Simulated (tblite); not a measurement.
C3H13NO2Si3.
Numbering: `[CH3:1][N:2]([CH3:3])[C:4](=[O:5])[SiH2:6][O:7][SiH2:8][SiH3:9]` (hydrogens: H10, H11, H12 on C1; H13, H14, H15 on C3; H16, H17 on Si6; H18, H19 on Si8; H20, H21, H22 on Si9)

Structure used (GFN2-xTB), in Å, numbered top down from 1:
```
atom  x, y, z in Å
C1    -3.6027   -0.7194   -0.4615
N2    -2.2474   -0.3777   -0.0905
C3    -2.0142    1.0191    0.1581
C4    -1.3275   -1.3500    0.0711
O5    -1.6214   -2.5325   -0.0840
Si6    0.4886   -1.0722    0.6076
O7     1.0957    0.3219    0.0447
Si8    2.3050    1.3918   -0.2151
Si9    4.3179    0.2848   -0.3275
H10   -3.8839   -0.2062   -1.3838
H11   -3.6461   -1.7962   -0.6146
H12   -4.2996   -0.4357    0.3310
H13   -0.9652    1.1985    0.3671
H14   -2.3061    1.6062   -0.7173
H15   -2.6108    1.3570    1.0119
H16    1.2733   -2.1638    0.0470
H17    0.5535   -1.0161    2.0707
H18    1.8501    2.0636   -1.4386
H19    2.1652    2.3510    0.8901
H20    4.6187   -0.2382   -1.6659
H21    5.4243    1.1903    0.0070
H22    4.4221   -0.8567    0.5902
```

Level: GFN2-xTB in tblite, geometry and Hessian alike; calculated harmonic values, unscaled, isolated species. Errors from tens to a few hundred cm⁻¹ against measured bands are possible. Modes of hydrogen on silicon can be 10 to 20 % off. One conformer, not necessarily the lowest. The optimisation stopped once no atom felt more than 0.01 eV/Å.

Lowest wavenumbers of the output (negative numbers stand for imaginary wavenumbers):
```
mode    cm-1
  1     -20.9
  2      -7.3
  3      24.7
  4      37.8
  5      53.4
  6      87.2
  7     108.8
  8     128.9
  9     152.9
 10     202.0
 11     207.9
 12     239.9
 13     341.9
 14     365.6
 15     370.1
```

Q: Is this structure a minimum?

A: Not by this Hessian. 1 mode is imaginary beyond 20i (21i cm⁻¹), and 1 more slightly so (7.3i). The curvature is small, so loose convergence or finite differences may be the whole cause.

Q: Which atoms move in the imaginary modes?

A: 21i: Si6 (oxygen-bound silicon) 27 %, O5 (carbonyl oxygen) 17 %, C3 (N-methyl carbon) 15 %; 7i: Si9 (SiH3 silicon) 29 %, Si8 (oxygen-bound silicon) 23 %. These are shares of the mass-weighted motion.

Q: What is the remedy?

A: Step along such a mode in both directions, optimise again with tighter thresholds and repeat the frequencies. The zero-point energy of this point (94.5 kcal/mol) counts the 58 real modes alone, and thermal corrections from it aren't those of a minimum.

On Arm Neoverse V2, one thread, no GPU, shared host with 96 logical CPUs at a one-minute load of 40, this took 1.0 s of wall time. This covers the Hessian and the dipole derivatives.
